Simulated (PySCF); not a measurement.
## A survey of $^{15}$N NMR shifts

- structure optimised with GFN2-xTB
- shieldings: GIAO PBE0/pcSseg-1
- program: PySCF
- no relativistic terms, fast rotation and ring inversion assumed for equivalent nuclei, no solvent, single conformer

Shieldings were converted by a linear fit to measured shifts: $^{15}$N (scatter 6.3 ppm rms vs CH3NO2, solution or neat liquid). A few per cent of atoms miss by over 2 rms, more outside the fitted compound classes.

Problem. Give the $^{15}$N shifts of `CCc1cccnc1`, `C[C@H]1CCC=C1C#N`, `C=C(C)n1cccc1`, `C=CC(C=C)=CN=C`, `C[Si](N)(N)P`.

Solution. 
```json
{"compound": "CCc1cccnc1", "environment": "pyridine-type ring nitrogen", "δ (ppm)": "-60.3"}
{"compound": "C[C@H]1CCC=C1C#N", "environment": "nitrile nitrogen", "δ (ppm)": "-97.5"}
{"compound": "C=C(C)n1cccc1", "environment": "pyrrole-type ring nitrogen", "δ (ppm)": "-203.4"}
{"compound": "C=CC(C=C)=CN=C", "environment": "imine nitrogen", "δ (ppm)": "-34.2"}
{"compound": "C[Si](N)(N)P", "environment": "nitrogen bonded to Si, 2 H (×2)", "δ (ppm)": "-365.0"}
```

Problem. Order these by $^{15}$N shift, lowest first.
A. C=C(C)n1cccc1
B. N#C[C@H]1C[C@@H]2C[C@@H]2C1
C. C[C@H]1CCC=C1C#N
D. NCC1=C[C@@H]2[C@@H]3[C@H]1[C@H]23
E. CCc1cccnc1
F. C=C[C@@H](C#CC)N=C

Solution. D (-350.8 ppm, amine nitrogen), A (-203.4 ppm, pyrrole-type ring nitrogen), B (-119.7 ppm, nitrile nitrogen), C (-97.5 ppm, nitrile nitrogen), E (-60.3 ppm, pyridine-type ring nitrogen), F (-27.8 ppm, imine nitrogen).

Run times: 11 timed runs behind this (PBE0/pcSseg-1 NMR shielding; inputs of 14 to 17 atoms) took 13 to 56 s of wall time each (median 27 s), on one thread of various AMD EPYC, Arm Neoverse and Intel Xeon processors (where recorded). Some hosts were shared with other jobs.
